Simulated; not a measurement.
Cost and result for the atomization energy of `C[SiH](Cl)[SeH]` (9 atoms, 8 bonds).

```csv
atom,x (Å),y (Å),z (Å)
C1,-0.6630,-0.8331,-0.5468
Si2,0.4471,0.6219,-0.2419
Cl3,-0.7237,2.3184,-0.2063
Se4,1.6659,0.4013,1.6609
H5,-0.0707,-1.7481,-0.6155
H6,-1.3824,-0.9438,0.2672
H7,-1.2167,-0.6952,-1.4785
H8,1.4619,0.8090,-1.3042
H9,0.4814,0.0696,2.4650
```

The species carries charge 0 and has multiplicity 1. Correlated methods include outer-core shells of Se, which these sets cover unevenly. Scalar relativity is left out up to krypton. The geometry is a stationary point of PBE0-D4/def2-TZVP. It is one conformer, not always the lowest. Program: an electronic-structure code. All runs use 4 threads of an INTEL XEON PLATINUM 8581C on a shared host. Times are those of one run each, without the atoms' runs, and a repeat can differ threefold. Electronic energies, without spin–orbit coupling; frozen cores. CCSD(T)/CBS adds CCSD(T) − MP2 in def2-TZVPP to the MP2 limit, and its time is that of the two runs behind it. T1 = 0.009. With those shells the extrapolation isn't a true limit.

CCSD(T)/CBS is a level of theory with its own doubt, some kJ/mol a heavy atom from the limit and from the frozen cores, so smaller differences don't rank the functionals.

| level | functions | wall time | atomization (kcal/mol) | difference from CCSD(T)/CBS | per bond |
| --- | --- | --- | --- | --- | --- |
| LDA (SPW92)/def2-TZVPP | 233 | 0.85 s | 802.4 | 87.6 | 10.9 |
| BLYP-D4/def2-TZVPP | 233 | 1.1 s | 702.6 | -12.2 | -1.5 |
| PBE-D4/def2-TZVPP (with forces) | 233 | 1.4 s | 717.1 | 2.3 | 0.3 |
| BHLYP-D4/def2-TZVPP | 233 | 2 s | 696.2 | -18.6 | -2.3 |
| r2SCAN-D4/def2-TZVPP (with forces) | 233 | 2.3 s | 715.4 | 0.6 | 0.1 |
| CAM-B3LYP-D4/def2-TZVPP | 233 | 2.5 s | 709.4 | -5.4 | -0.7 |
| CCSD(T)/def2-SVP | 107 | 2.7 s | 663.4 | -51.4 | -6.4 |
| PBE-QIDH/def2-TZVPP | 233 | 3.2 s | 708.6 | -6.2 | -0.8 |
| B2PLYP/def2-TZVPP | 233 | 3.3 s | 700.4 | -14.4 | -1.8 |
| ωB97X-V/def2-TZVPP | 233 | 4.3 s | 715.4 | 0.6 | 0.1 |
| MP2/def2-QZVPP | 436 | 14 s | 713.2 | -1.6 | -0.2 |
| CCSD(T)/def2-TZVPP | 233 | 53 s | 694.1 | -20.7 | -2.6 |
| CCSD(T)/CBS(def2) | – | 66 s | 714.8 | 0.0 | 0.0 |

Leaving LDA and LC-ωPBE aside and taking each functional with its dispersion term where it has one, the values spread over 21.0 kcal/mol, from BHLYP-D4 to PBE-D4. LDA lies +90.9 kcal/mol from PBE without D4, its usual overbinding. From r2SCAN to r2SCAN0 (25 % exact exchange), in def2-TZVPP and without D4, the atomization energy moves by −7.4 kcal/mol: exact exchange takes away binding that semilocal exchange gives to molecules. The D4 term adds +9.3 kcal/mol with B3LYP and +4.9 kcal/mol with PBE0; it sums over pairs of atoms, weighted by their polarisabilities, and B3LYP, whose exchange is more repulsive, gets the larger term.

B3LYP here is the variant with VWN-RPA as its local correlation; programs differ in this.

For some Ge, Se and Sn compounds the MP2-based and the directly extrapolated limit differ by 10 to 25 kJ/mol.

Hardware used for the timed runs behind this: 2 to 4 threads of Intel Xeon Platinum 8581C (where recorded). Some machines were shared with other jobs. The program was a development build.
